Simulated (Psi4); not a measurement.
trigermane (H₈Ge₃), singlet, at a GFN2-xTB geometry. Base run: PBE/STO-3G run with Psi4.

Geometry (Å):
```xyz
11

Ge     1.9000     0.7876     0.0127
Ge     0.1591    -0.8297    -0.1178
Ge    -2.0543     0.0169     0.1015
H      3.2790     0.2149    -0.1202
H      1.8038     1.8452    -1.0469
H      1.9052     1.5416     1.3096
H      0.3943    -1.9088     0.9154
H      0.2813    -1.6015    -1.4127
H     -2.4613     0.9055    -1.0364
H     -2.2417     0.8554     1.3313
H     -3.1119    -1.0430     0.1773
```
All else is at Psi4's defaults (density fitting).
Base energy -6162.89469 Eh.

Each row names what was changed in the base input (with any setting that the change needs).

```tsv
change	ΔE vs base (kcal/mol)	<S^2>	SCF cycles	outcome
base	0.000	0.000	10	converged
charge = 1; multiplicity = 2	-	-	-	not converged
charge = 0; multiplicity = 5	365.4	6.003	24	converged
charge = 2; multiplicity = 1	-	-	-	not converged
charge = -1; multiplicity = 2	(withheld)	(withheld)	12	converged
charge = 0; multiplicity = 3	-	-	-	not converged
reference = unrestricted	0.000	0.000	10	converged
charge = 1; multiplicity = 4	-	-	-	not converged
```

Q: What belongs in the gaps?

A: 
- charge = -1; multiplicity = 2, ΔE vs base (kcal/mol): 164.7
- charge = -1; multiplicity = 2, <S^2>: 0.751

Open shells are given as the SCF converged; they aren't shown to be the lowest states, and a large step between rows can be another state.

All states are at the same geometry, so the differences are vertical. Another spin state of an ion may lie lower. Anions depend strongly on diffuse functions, and one that lies above the neutral species isn't bound at this level. A row whose <S^2> is well above S(S+1) is a mixture of spin states.
